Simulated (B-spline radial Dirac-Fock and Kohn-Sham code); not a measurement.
**L-shell conversion coefficients of Lr against transition energy**

The computed values come from a radial B-spline solver: a Dirac-Hartree-Slater potential of the neutral atom with a Latter tail (no hole, which puts coefficients of high multipoles low close above an edge), finite nucleus with surface currents. Subshells within 1 keV of threshold and pair formation are left out.

| energy (keV) | E1 | E3 | E4 | E5 | M1 | M4 |
| --- | --- | --- | --- | --- | --- | --- |
| 32.5 | 2.17 | 277000 | 3.41e+06 | 2.30e+07 | 299 | 1.12e+08 |
| 50 | 0.738 | 24900 | 375000 | 3.97e+06 | 83.6 | 4.73e+06 |
| 56.2 | 0.549 | 13000 | 193000 | 2.09e+06 | 59.3 | 2.04e+06 |
| 57.8 | 0.511 | 11100 | 164000 | 1.78e+06 | 54.6 | 1.66e+06 |
| 58.7 | 0.492 | 10200 | 150000 | 1.63e+06 | 52.2 | 1.49e+06 |
| 80.4 | 0.221 | 1790 | 23700 | 243000 | 20.8 | 162000 |
| 100 | 0.128 | 546 | 6480 | 61100 | 11.0 | 36300 |
| 157 | 0.0416 | 49.7 | 452 | 3380 | 3.00 | 1900 |
| 172 | 0.0334 | 31.0 | 267 | 1890 | 2.31 | 1080 |
| 189 | 0.0266 | 19.2 | 155 | 1040 | 1.77 | 604 |
| 200 | 0.0233 | 14.4 | 112 | 727 | 1.50 | 429 |
| 352 | 0.00651 | 0.961 | 5.18 | 23.7 | 0.307 | 17.9 |
| 422 | 0.00446 | 0.433 | 2.07 | 8.50 | 0.185 | 7.14 |
| 500 | 0.00318 | 0.213 | 0.913 | 3.39 | 0.116 | 3.16 |
| 574 | 0.00243 | 0.123 | 0.483 | 1.65 | 0.0793 | 1.68 |
| 660 | 0.00187 | 0.0725 | 0.261 | 0.824 | 0.0540 | 0.908 |
| 783 | 0.00137 | 0.0394 | 0.128 | 0.367 | 0.0338 | 0.446 |
| 833 | 0.00123 | 0.0320 | 0.0998 | 0.277 | 0.0285 | 0.348 |
| 1000 | 0.000891 | 0.0177 | 0.0498 | 0.125 | 0.0173 | 0.172 |
| 1280 | 0.000585 | 0.00852 | 0.0211 | 0.0470 | 0.00875 | 0.0711 |
| 1680 | 0.000372 | 0.00410 | 0.00900 | 0.0178 | 0.00410 | 0.0290 |
| 2000 | 0.000279 | 0.00266 | 0.00546 | 0.0102 | 0.00251 | 0.0169 |
| 2210 | 0.000237 | 0.00209 | 0.00416 | 0.00748 | 0.00189 | 0.0126 |

Q: How fast do they fall between 1680 and 2210 keV?

A: As powers of the energy: E1 E^-1.65, E3 E^-2.46, E4 E^-2.81, E5 E^-3.17, M1 E^-2.83, M4 E^-3.04. Within one type (E or M) the higher multipoles fall faster.
